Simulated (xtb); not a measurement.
xtb input (GFN2-xTB):

```bash
xtb mol.xyz --gfn 2 --sp --chrg 0 --uhf 0
```
mol.xyz:
```
5

F     -0.92925186     1.15465576    -0.28867094
C     -0.47716006     0.04464233     0.31775044
F     -1.09408911    -1.01463247    -0.23142999
Cl     1.28023052    -0.09512174     0.08181567
H     -0.69088967     0.08900590     1.38353929
```

Output:

```
           -------------------------------------------------
          |                Calculation Setup                |
           -------------------------------------------------

           -------------------------------------------------
          |                 G F N 2 - x T B                 |
           -------------------------------------------------

        Reference                      10.1021/acs.jctc.8b01176
      * Hamiltonian:
        H0-scaling (s, p, d)           1.850000    2.230000    2.230000
        zeta-weighting                 0.500000
      * Dispersion:
        s8                             2.700000
        a1                             0.520000
        a2                             5.000000
        s9                             5.000000
      * Repulsion:
        kExp                           1.500000    1.000000
        rExp                           1.000000
      * Coulomb:
        alpha                          2.000000
        third order                    shell-resolved
        anisotropic                    true
        a3                             3.000000
        a5                             4.000000
        cn-shift                       1.200000
        cn-exp                         4.000000
        max-rad                        5.000000

          ...................................................
          :                      SETUP                      :
          :.................................................:
          :  # basis functions                  23          :
          :  # atomic orbitals                  22          :
          :  # shells                           10          :
          :  # electrons                        26          :
          :  max. iterations                   250          :
          :  Hamiltonian                  GFN2-xTB          :
          :  restarted?                      false          :
          :  GBSA solvation                  false          :
          :  PC potential                    false          :
          :  electronic temp.          300.0000000     K    :
          :  accuracy                    1.0000000          :
          :  -> integral cutoff          0.2500000E+02      :
          :  -> integral neglect         0.1000000E-07      :
          :  -> SCF convergence          0.1000000E-05 Eh   :
          :  -> wf. convergence          0.1000000E-03 e    :
          :  Broyden damping             0.4000000          :
          :  net charge                          0          :
          :  unpaired electrons                  0          :
          ...................................................

 iter      E             dE          RMSdq      gap      omega  full diag
   1    -16.6453151 -0.166453E+02  0.582E+00    7.66       0.0  T
   2    -16.6910136 -0.456985E-01  0.369E+00    6.83       1.0  T
   3    -16.6939293 -0.291573E-02  0.187E+00    7.03       1.0  T
   4    -16.6944484 -0.519081E-03  0.144E-01    6.94       1.0  T
   5    -16.6944581 -0.965290E-05  0.844E-02    6.97       1.0  T
   6    -16.6944644 -0.636109E-05  0.540E-02    6.97       1.0  T
   7    -16.6944701 -0.563577E-05  0.313E-02    6.98       1.4  T
   8    -16.6944720 -0.190133E-05  0.531E-03    6.99       8.4  T
   9    -16.6944720 -0.829935E-07  0.145E-03    6.99      30.9  T
  10    -16.6944720 -0.452135E-08  0.282E-04    6.99     158.9  T
  11    -16.6944720  0.187939E-11  0.885E-05    6.99     505.5  T

   *** convergence criteria satisfied after 11 iterations ***

         #    Occupation            Energy/Eh            Energy/eV
      -------------------------------------------------------------
         1        2.0000           -1.0944272             -29.7809
       ...           ...                  ...                  ...
         7        2.0000           -0.6174837             -16.8026
         8        2.0000           -0.5568610             -15.1530
         9        2.0000           -0.5480058             -14.9120
        10        2.0000           -0.5434579             -14.7882
        11        2.0000           -0.5110335             -13.9059
        12        2.0000           -0.4695428             -12.7769
        13        2.0000           -0.4650486             -12.6546 (HOMO)
        14                         -0.2081621              -5.6644 (LUMO)
        15                         -0.0472493              -1.2857
        16                         -0.0354299              -0.9641
        17                         -0.0220850              -0.6010
        18                         -0.0216804              -0.5900
       ...                                ...                  ...
        22                          0.1284264               3.4947
      -------------------------------------------------------------
                  HL-Gap            0.2568866 Eh            6.9902 eV
             Fermi-level           -0.3366053 Eh           -9.1595 eV

 SCC (total)                   0 d,  0 h,  0 min,  0.006 sec
 SCC setup                      ...        0 min,  0.000 sec (  2.856%)
 Dispersion                     ...        0 min,  0.000 sec (  1.033%)
 classical contributions        ...        0 min,  0.000 sec (  1.033%)
 integral evaluation            ...        0 min,  0.001 sec ( 14.648%)
 iterations                     ...        0 min,  0.003 sec ( 54.103%)
 molecular gradient             ...        0 min,  0.001 sec ( 20.945%)
 printout                       ...        0 min,  0.000 sec (  3.611%)

         :::::::::::::::::::::::::::::::::::::::::::::::::::::
         ::                     SUMMARY                     ::
         :::::::::::::::::::::::::::::::::::::::::::::::::::::
         :: total energy             -16.652932220653 Eh    ::
         :: gradient norm              0.015698872084 Eh/a0 ::
         :: HOMO-LUMO gap              6.990240077454 eV    ::
         ::.................................................::
         :: SCC energy               -16.694471951667 Eh    ::
         :: -> isotropic ES            0.029936023533 Eh    ::
         :: -> anisotropic ES          0.002017639159 Eh    ::
         :: -> anisotropic XC         -0.010599731157 Eh    ::
         :: -> dispersion             -0.001903855875 Eh    ::
         :: repulsion energy           0.041539731014 Eh    ::
         :: add. restraining           0.000000000000 Eh    ::
         :: total charge               0.000000000000 e     ::
         :::::::::::::::::::::::::::::::::::::::::::::::::::::

           -------------------------------------------------
          |                Property Printout                |
           -------------------------------------------------

    * Orbital Energies and Occupations

         #    Occupation            Energy/Eh            Energy/eV
      -------------------------------------------------------------
         1        2.0000           -1.0944272             -29.7809
         2        2.0000           -0.8888801             -24.1877
         3        2.0000           -0.8805928             -23.9621
         4        2.0000           -0.6848911             -18.6368
         5        2.0000           -0.6382395             -17.3674
         6        2.0000           -0.6276567             -17.0794
         7        2.0000           -0.6174837             -16.8026
         8        2.0000           -0.5568610             -15.1530
         9        2.0000           -0.5480058             -14.9120
        10        2.0000           -0.5434579             -14.7882
        11        2.0000           -0.5110335             -13.9059
        12        2.0000           -0.4695428             -12.7769
        13        2.0000           -0.4650486             -12.6546 (HOMO)
Note: The following floating-point exceptions are signalling: IEEE_UNDERFLOW_FLAG IEEE_DENORMAL
normal termination of xtb
        14                         -0.2081621              -5.6644 (LUMO)
        15                         -0.0472493              -1.2857
        16                         -0.0354299              -0.9641
        17                         -0.0220850              -0.6010
        18                         -0.0216804              -0.5900
        19                          0.0627546               1.7076
        20                          0.0713761               1.9422
        21                          0.0921004               2.5062
        22                          0.1284264               3.4947
      -------------------------------------------------------------
                  HL-Gap            0.2568866 Eh            6.9902 eV
             Fermi-level           -0.3366053 Eh           -9.1595 eV

     #   Z          covCN         q      C6AA      α(0)
     1   9 F        0.810    -0.177    11.002     3.918
     2   6 C        3.380     0.368    18.227     6.649
     3   9 F        0.810    -0.177    11.002     3.918
     4  17 Cl       0.936    -0.116   102.775    15.510
     5   1 H        0.925     0.103     1.755     2.072

 Mol. C6AA /au·bohr⁶  :        493.294686
 Mol. C8AA /au·bohr⁸  :      14349.463818
 Mol. α(0) /au        :         32.067407

Wiberg/Mayer (AO) data.
largest (>0.10) Wiberg bond orders for each atom

 ---------------------------------------------------------------------------
     #   Z sym  total        # sym  WBO       # sym  WBO       # sym  WBO
 ---------------------------------------------------------------------------
     1   9 F    1.101 --     2 C    0.987
     2   6 C    3.867 --     3 F    0.987     1 F    0.987     4 Cl   0.950
                             5 H    0.944
     3   9 F    1.101 --     2 C    0.987
     4  17 Cl   1.057 --     2 C    0.950
     5   1 H    0.989 --     2 C    0.944
 ---------------------------------------------------------------------------

Topologies differ in total number of bonds
Writing topology from bond orders to xtbtopo.mol

molecular dipole:
                 x           y           z       tot (Debye)
 q only:       -0.070       0.022       0.647
   full:        0.112       0.010       0.710       1.827
molecular quadrupole (traceless):
                xx          xy          yy          xz          yz          zz
 q only:       -1.138      -0.035      -1.114      -1.388       0.195       2.252
  q+dip:       -1.023      -0.188      -2.623      -2.439       0.351       3.646
   full:       -0.320      -0.235      -2.563      -2.359       0.324       2.883

           -------------------------------------------------
          | TOTAL ENERGY              -16.652932220653 Eh   |
          | GRADIENT NORM               0.015698872084 Eh/α |
          | HOMO-LUMO GAP               6.990240077454 eV   |
           -------------------------------------------------

------------------------------------------------------------------------
------------------------------------------------------------------------
 total:
 SCF:
```
